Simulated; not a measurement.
A set of 12 reactions (ligand exchange), with CCSD(T)/CBS values in kJ/mol:

```csv
reaction,ΔE
`C[SiH2][B](N)[AlH2]` + NH₃ → `N[B](N)[AlH2]` + `C[SiH3]`,-102.1
`N[B]([SiH3])[SbH2]` + H–F → `NB(F)[SiH3]` + `[SbH3]`,-108.2
`NBC1C=C1` + H₂S → `NBS` + `C1=CC1`,-57.1
`O[SiH2]S[SiH](O)O` + `O[Si](F)(Cl)Cl` → `O[SiH2]O[Si](F)(Cl)Cl` + `O[SiH](O)S`,-48.5
`[CH3][Cd][OH]` + CH₃OH → `C[O][Cd][OH]` + CH₄,-8.6
`B[Si](C)(F)S` + `[SiH3]N[SiH3]` → `BN([SiH3])[SiH3]` + `C[SiH](F)S`,-144.2
`F[Si](F)(Cl)N[SiH2]Cl` + `F[Si](S)(Cl)Cl` → `F[Si](Cl)(Cl)S[SiH2]Cl` + `N[Si](F)(F)Cl`,0.6
`OC([SiH3])([SiH3])S` + `[OH][Ga]([F])[F]` → `[F][Ga]([F])[O][SiH3]` + `OC([SiH3])S`,-89.8
`[OH][GeH2][NH][SiH3]` + H–F → `F[SiH3]` + `[NH2][GeH2][OH]`,-62.0
`C/C(O)=[CH]/[GaH2]` + NH₃ → `[NH2][GaH2]` + `C=C(C)O`,-34.9
`BN(C)[SiH2][SiH3]` + `O[SiH3]` → `[SiH3]O[SiH2][SiH3]` + `BNC`,-62.2
`F[SiH2]C1=C[SiH2]1` + `N[SiH](F)F` → `F[SiH2]N[SiH](F)F` + `C1=C[SiH2]1`,-51.0
```

Isolated molecules relaxed with PBE0-D4/def2-TZVP; ΔE leaves out vibrations. CCSD(T)/CBS is the MP2 limit (def2-TZVPP, def2-QZVPP) plus CCSD(T) − MP2 in def2-TZVPP, frozen cores. This one scheme is used for every species. Functionals use def2-TZVPP. B3LYP here is the variant with VWN-RPA as its local correlation; programs differ in this. Elements past krypton have def2 core potentials. For Cd, Ga, Ge, Sb outer-core shells are correlated without core-valence functions, which leaves a few kJ/mol of doubt a bond. Scalar relativity is left out up to krypton. One conformer a species, not always the lowest. Close contacts that the SMILES don't draw, and that count in the energies: S···B 2.10 Å in `B[Si](C)(F)S`.

(1) Give the mean, mean absolute and largest difference (level minus CCSD(T)/CBS, kJ/mol) for: PBE-D4, r2SCAN-D4, B3LYP-D4, r2SCAN, PBE0, HF/def2-TZVPP, MP2/def2-TZVPP, SCS-MP2/def2-TZVPP, CCSD(T)/def2-TZVPP, HF/def2-QZVPP, MP2/def2-QZVPP, SCS-MP2/def2-QZVPP, HF/CBS(def2), MP2/CBS(def2). (Estimate.)

The largest T1 diagnostic in the set is 0.017, for `C[O][Cd][OH]` (customary mark 0.02).

CCSD(T)/CBS is a level of theory with its own doubt, and the functionals carry their triple-zeta basis error, so these figures describe this set and don't rank the functionals.

## Answers

(1) Computed: 
| level | mean | mean absolute | largest |
| --- | --- | --- | --- |
| PBE-D4 | 6.3 | 9.9 | 34.6 |
| r2SCAN-D4 | -1.4 | 7.0 | -19.3 |
| B3LYP-D4 | -3.6 | 4.3 | -18.8 |
| r2SCAN | -2.1 | 7.3 | -21.3 |
| PBE0 | 1.1 | 6.7 | 23.1 |
| HF/def2-TZVPP | -20.9 | 23.4 | -48.1 |
| MP2/def2-TZVPP | 0.8 | 2.3 | 7.1 |
| SCS-MP2/def2-TZVPP | -3.9 | 4.8 | -10.4 |
| CCSD(T)/def2-TZVPP | -0.8 | 2.0 | -9.7 |
| HF/def2-QZVPP | -21.9 | 24.6 | -49.4 |
| MP2/def2-QZVPP | 0.8 | 2.7 | -6.4 |
| SCS-MP2/def2-QZVPP | -3.9 | 4.3 | -9.2 |
| HF/CBS(def2) | -22.1 | 24.8 | -49.6 |
| MP2/CBS(def2) | 1.5 | 3.7 | 10.0 |

Wall times of runs on species here (2 to 15 atoms): PBE-D4/def2-TZVPP single point (46 runs), 0.2 to 9 s each on 2 to 4 threads, plus one NVIDIA H100 GPU for 4 of the runs; B3LYP-D4/def2-TZVPP single point (46 runs), 0.25 to 8 s each on 2 to 4 threads, plus one NVIDIA H100 GPU for 4 of the runs; MP2/def2-QZVPP single point (31 runs), 4.3 to 40 s each on 2 to 4 threads, plus one NVIDIA H100 GPU for 3 of the runs; PBE0-D4/def2-TZVP vibrational analysis (35 runs), 1.2 s to 4.5 min each on 2 to 4 threads, plus one NVIDIA H100 GPU for one of the runs. They ran on various AMD EPYC, Arm Neoverse and Intel Xeon processors (where recorded). Some hosts and some GPUs were shared with other jobs. The program was a development build.
